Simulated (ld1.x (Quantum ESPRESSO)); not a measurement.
**neptunium (Np): one change to a TM potential, before and after**

```
Element                 : neptunium (Np)
Generator               : ld1.x (Quantum ESPRESSO) 7.5
Type                    : norm-conserving Troullier–Martins (Kleinman–Bylander form)
Functional              : PBE
Relativity              : scalar-relativistic
Frozen core             : [Xe] 4f14 5d10 6s2
Valence charge          : 13
Reference configuration : 5f4 6p6 6d1 7s2 7p0
Partial waves           : 6p (bound): rc 1.70 bohr; 6d (bound): rc 3.00 bohr; 5f (bound): rc 1.75 bohr; 7s (bound): rc 2.80 bohr
Local potential         : the s channel
Core correction         : a·sin(br)/r model core, default radius (core density twice the valence density)
```

Change: local potential the p channel.

Cutoffs: the cutoffs (Ry, on a coarse ladder) from which the occupation-weighted sum of valence levels, in a spherical-Bessel basis at the reference potential, stays within 10 and 1 mRy of its value at 400 Ry; they do not see the model core or the augmentation charge, which bear on the density cutoff. Errors are all-electron minus pseudo energies relative to the spin-unpolarised reference configuration.

How do hardness, ghosts and transferability respond?

The potential gets neither clearly harder nor softer (90 Ry and 100 Ry → 90 Ry and 100 Ry); the number of tests that count goes from 7 to 5; of the 5 tests that both files solve, the error grows in 0 and shrinks in 3 by more than 15 % and 0.3 meV (median size 28.9 → 24.7 meV); neither file shows a bound ghost at the reference potential, the only one tested.

| quantity | base | changed |
| --- | --- | --- |
| cutoff, loose | 90 Ry | 90 Ry |
| cutoff, tight | 100 Ry | 100 Ry |
| bound ghosts | none | none |
| tests counted (converged, no solver errors) | 7 of 7 | 5 of 7 |
| error for 5f4 6p6 6d1 7s1 7p0, meV [ΔE 6.82 eV] | -4.8 | +0.9 |
| error for 5f4 6p6 6d1 7s0 7p0, meV [ΔE 19.07 eV] | -29 | -25 |
| error for 5f4 6p6 6d0 7s0 7p0, meV [ΔE 37.42 eV] | -61 | -35 |
| error for 5f3 6p6 6d2 7s1 7p0, meV [ΔE 10.53 eV] | -179 | +179 |
| error for 5f4 6p6 6d2 7s1 7p0, meV [ΔE 2.11 eV] | -9.9 | -6.3 |
| s: phases at 3.23 bohr within 0.05 rad from the reference energy up to (Ry; the scan ends near 5) | 0.3 | -0.1 |
| p: phases at 3.23 bohr within 0.05 rad from the reference energy up to (Ry; the scan ends near 5) | -0.3 | 0.6 |
| d: phases at 3.23 bohr within 0.05 rad from the reference energy up to (Ry; the scan ends near 5) | 1.7 | 2.1 |
| f: phases at 3.23 bohr within 0.05 rad from the reference energy up to (Ry; the scan ends near 5) | 0.2 | 1.2 |

Changed file: Tests not counted: 5f4 6p6 6d0 7s2 7p1 (solver errors, printed error -1.8 eV); 5f4 6p6 6d1 7s0 7p1 (solver errors, printed error -2.1 eV).

The phases are scanned on a grid, which can step over a narrow ghost, so a range of agreement may be shorter than given.

Two timed runs behind this needed 2 s of wall time each, on one thread (processor not recorded).
